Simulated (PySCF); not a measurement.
# Ionisation energy of Rn⁴¹⁺ by level of theory

Rn⁴¹⁺ [Kr] 4d9 (2D) → Rn⁴²⁺ [Kr] 4d8 (3F), as a difference of total energies. Calculation: PySCF 2.14, in an even-tempered Gaussian basis (18 s from 4.3 bohr⁻², ratio 2.5; 14 p from 5.6 bohr⁻², ratio 2.5; 9 d from 5.6 bohr⁻², ratio 2.5; 4 f from 29 bohr⁻², ratio 2.7; 3 g from 43 bohr⁻², ratio 2.7); scalar relativity by spin-free X2C-1e. The calculations carry no spin-orbit coupling.

```csv
method,ionisation energy (eV)
UHF,2108.4
B97-3,2110.3
PBEsol,2109.7
```

Spin-orbit coupling is strong in these open shells (close to jj coupling). The scalar numbers leave it out and a first-order estimate fails, so it can dominate the gap to the real levels.

Breit and QED terms and the two-electron picture change are absent.

For comparison: 2094 ± 4 eV (theoretical estimate listed by NIST; NIST Atomic Spectra Database, ionization energies).
